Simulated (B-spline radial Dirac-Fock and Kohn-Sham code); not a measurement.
Photoemission from Bk³⁺ at 1130 eV, detector at θ = 54.7°, φ = 0°

System: the Bk³⁺ ion, [Rn] 5f8. Calculated with a radial finite-basis atomic code, using Dirac-Hartree-Slater photoionisation with a Latter tail; cross sections with all multipoles, angular parameters from the dipole term and its interference with E2. Thresholds are orbital energies of the model. For linearly polarised light dσ/dΩ = σ/(4π) [1 + β P₂(cos θ) + (δ + γ cos²θ) sin θ cos φ], with θ from the polarisation vector and φ the angle between the beam and the projection of the electron momentum on the plane normal to the polarisation. The dipole factor is 1 + βP₂ and the non-dipole term is the rest of the bracket. Open shells are filled statistically over j.

Input of the calculation (task.json; shells as n, l, electrons):

```json
{"items": [{
  "Z": 97,
  "q": 3,
  "cfg": [[1, 0, 2], [2, 0, 2], [2, 1, 6], [3, 0, 2], [3, 1, 6], [3, 2, 10], [4, 0, 2], [4, 1, 6], [4, 2, 10], [4, 3, 14], [5, 0, 2], [5, 1, 6], [5, 2, 10], [5, 3, 8], [6, 0, 2], [6, 1, 6]],
  "A": 247,
  "rrms": 5.8153,
  "do": "xps",
  "hv": [60, 68.9, 80, 82.8, 100, 102.0, 141.0, 150, 191.0, 239.0, 254.0, 312.0, 342.0, 470.0, 623.0, 888.0, 1130.0, 1253.6, 1450.0, 1620.0, 1980.0, 2420.0, 2620.0, 2800.0, 4390.0, 4600.0, 5350.0, 6000, 9251.7, 12000]
}]}
```

Launch: `python xray2_run.py task.json out`

| subshell | threshold (eV) | σ (kb) | β | γ | δ | dipole factor | non-dipole term | dσ/dΩ (kb/sr) |
| --- | --- | --- | --- | --- | --- | --- | --- | --- |
| 4d3/2 | 981.8 | 200 | -0.31 | -0.10 | 0.172 | 1.000 | +0.113 | 17.7 |
| 4d5/2 | 924.1 | 330 | 0.06 | -0.03 | 0.198 | 1.000 | +0.154 | 30.4 |
| 4f5/2 | 553.3 | 766 | 0.62 | -0.06 | 0.016 | 1.001 | -0.003 | 60.7 |
| 4f7/2 | 537.4 | 989 | 0.67 | -0.06 | 0.018 | 1.001 | -0.002 | 78.6 |
| 5s | 426.7 | 15.7 | 1.33 | 0.67 | 0.006 | 1.001 | +0.188 | 1.49 |
| 5p1/2 | 355.1 | 12.0 | 0.81 | 0.59 | 0.026 | 1.001 | +0.183 | 1.13 |
| 5p3/2 | 274.2 | 53.8 | 0.97 | 0.35 | 0.024 | 1.001 | +0.115 | 4.78 |
| 5d3/2 | 168.0 | 56.1 | 0.70 | 0.22 | 0.019 | 1.001 | +0.074 | 4.80 |
| 5d5/2 | 155.8 | 85.9 | 1.08 | 0.20 | 0.011 | 1.001 | +0.062 | 7.27 |
| 5f5/2 | 39.89 | 38.5 | 0.95 | -0.01 | 0.022 | 1.001 | +0.014 | 3.11 |
| 5f7/2 | 38.12 | 48.6 | 0.98 | -0.02 | 0.024 | 1.001 | +0.015 | 3.93 |
| 6s | 88.35 | 3.82 | 1.43 | 0.63 | 0.003 | 1.001 | +0.175 | 0.357 |
| 6p1/2 | 66.39 | 2.58 | 1.05 | 0.64 | 0.000 | 1.001 | +0.175 | 0.242 |
| 6p3/2 | 52.47 | 9.40 | 1.09 | 0.35 | 0.009 | 1.001 | +0.102 | 0.825 |
